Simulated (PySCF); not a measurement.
## Spin states and ions at one geometry of ThO(NH)

PySCF 2.14.0, RKS PBE, Th Stuttgart RSC 1997 with ECP60, O def2-SVP, N def2-SVP, H def2-SVP; non-relativistic Hamiltonian with scalar-relativistic core potentials where named; density fitting; no spin-orbit coupling; singlets restricted, open shells unrestricted. The geometry is relaxed for charge 0, singlet, vacuum:

```xyz
4

Th    0.7155    0.0401    0.0032
O    -0.5973   -0.0335    1.3786
N    -0.0169   -0.0009   -1.8545
H    -0.6122   -0.0343   -2.6926
```

Energies count from the relaxed state; an electron taken off or put on is at rest in vacuum. Charges and spins are Mulliken's.

Problem. Order these states by energy, lowest first.
A. charge +1, doublet, vacuum
B. charge 0, singlet, vacuum
C. charge -1, doublet, vacuum
D. charge 0, triplet, vacuum

Solution. C (-0.89 eV), B (0.00 eV), D (2.08 eV), A (7.87 eV).

Problem. How do charge and spin on the first atom follow?

Solution. 
```csv
state,spin squared,charge on Th1 (e),spin on Th1 (e),dipole about the centre of mass (D)
"charge 0, singlet, vacuum",0.00,0.74,0.00,5.59
"charge 0, triplet, vacuum",2.00,0.59,1.14,2.83
"charge +1, doublet, vacuum",0.76,1.42,0.09,4.66
"charge -1, doublet, vacuum",0.75,-0.15,1.06,2.51
```

With an electron taken off (doublet) the charges change, summed by element, by Th +0.69 e, O +0.11 e, N +0.12 e, H +0.09 e. The vertical ionisation energy is 7.87 eV, against −ε(HOMO) = 4.67 eV of the relaxed state. The level lies 3.2 eV too high, as is usual for semilocal functionals and global hybrids, which keep a self-interaction error.

With an electron put on (doublet) the charges change, summed by element, by Th -0.89 e, O -0.04 e, N -0.02 e, H -0.05 e. The vertical electron affinity is 0.89 eV, against −ε(LUMO) = 2.77 eV of the relaxed state. The basis has no diffuse functions, which an added electron needs. The added electron's level lies above zero.

Open shells may have lower solutions than those found. Hard to converge, so the more doubtful: charge 0, triplet, vacuum.

No frequency check is given that shows the relaxed geometry to be a minimum, and it was reached by following one of several unstable modes of a saddle point.

Timing: 5 timed runs behind this (inputs of 4 atoms) took 8 s to 3.7 min of wall time each (median 21 s), on 2 threads of Arm Neoverse N1. The hosts were shared, so the times are rough.
